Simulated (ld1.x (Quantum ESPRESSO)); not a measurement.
Building the PAW potential for radium (PBE, scalar-relativistic).

Ra (Z = 88), PAW, made with ld1.x (Quantum ESPRESSO) 7.5 (PBE, scalar-relativistic). Core [Rn], reference 6d0 7s1.5 7p0.5. Waves: 7s (bound): rcut 3.70, rcutus 4.75 bohr; 7s channel at 0.85 Ry: rcut 3.70, rcutus 4.75 bohr; 7p (bound): rcut 4.55, rcutus 4.80 bohr; 7p channel at 0.95 Ry: rcut 4.55, rcutus 4.80 bohr; 6d (bound, empty): rcut 3.40, rcutus 4.45 bohr; 6d channel at 3.7 Ry: rcut 3.40, rcutus 4.45 bohr. Local part: all-electron potential smoothed inside 4.35 bohr (lloc = -1). Core correction: Bessel-smoothed model core inside 2.20 bohr. Augmentation charge: PSQ, inside the norm-conserving radii.

All-electron outer shells of the reference configuration (PBE, scalar-relativistic, ld1.x):

| shell | level (eV) | outermost node (bohr) | outermost maximum (bohr) |
| --- | --- | --- | --- |
| 6s | -35.68 | 0.86 | 1.53 |
| 6p | -17.27 | 0.98 | 1.84 |
| 7s | -3.67 | 1.99 | 4.05 |
| 6d | -1.77 | 1.22 | 2.96 |
| 7p | -1.33 | 2.55 | 5.67 |

(1) Does this generation succeed?

Results:

(1) No. ld1.x (Quantum ESPRESSO) 7.5 stopped with "new_paw_hamiltonian: negative rho": the spherical valence density built from the smooth waves and the augmentation charge turned negative at some radius.

Run time: the run behind this lasted 0.25 s of wall time on one thread (processor not recorded).
